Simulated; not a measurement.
Cartesian coordinates in Å:
```
N -1.6843 1.1077 1.8810
C -0.6152 0.9381 1.4770
S 0.9528 0.7076 0.9111
Si 0.3976 -0.5042 -0.8033
H -0.4750 0.2870 -1.6978
H 1.7036 -0.8038 -1.4342
H -0.2795 -1.7324 -0.3338
```

Charge 0, multiplicity 1.

(1) List the B3LYP/def2-TZVPP orbital energies in eV. (Best estimate.)

Answers

(1) The program gave: Occupied: -2419.41, -1800.36, -389.87, -278.59, -217.39, -161.98, -161.85, -161.74, -144.86, -100.23, -100.15, -100.14, -25.16, -22.01, -15.92, -13.63, -11.35, -11.16, -10.57, -10.27, -10.18, -9.00, -7.83. Lowest empty: -1.10, -0.43, -0.34, -0.12, 0.89, 1.22, 1.43, 2.76.

B3LYP here is the variant with VWN-RPA as its local correlation; programs differ in this.
